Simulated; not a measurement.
The numbers below are computed, except where a source is named.
All-electron atom: Ca I in [Ar] 4s2.

Level of theory: scalar-relativistic Kohn-Sham, r2SCAN, spin-polarised, spherical densities, finite nucleus; meta-GGA in the generalised Kohn-Sham scheme; Fermi nuclear charge, rms radius 3.4776 fm (a radial shooting solver on a logarithmic mesh with Libxc functionals).

Energy parts (hartree):
| part | energy |
|---|---|
| total | -680.51084 |
| kinetic | 685.15909 |
| electron-nucleus | -1615.80830 |
| Hartree | 286.30270 |
| exchange-correlation | -36.16433 |

Orbitals (lengths in bohr, moments of r in powers of bohr):
| orbital | occ. | eigenvalue (hartree) | <r^4> |
|---|---|---|---|
| 1s | 2 | -145.8018 | 0.0001632 |
| 2s | 2 | -15.47586 | 0.04336 |
| 2p | 6 | -12.46306 | 0.03669 |
| 3s | 2 | -1.79831 | 3.871 |
| 3p | 6 | -1.06400 | 6.442 |
| 4s | 2 | -0.14082 | 579.8 |

The highest occupied level is 4s at -3.832 eV. The electron density at the nucleus is 6186 e/bohr^3 (large components only). The density falls to 0.001 e/bohr^3 at r = 5.13 bohr.

Timing: the calculation behind this needed 0.14 s of wall time on one thread (processor not recorded).
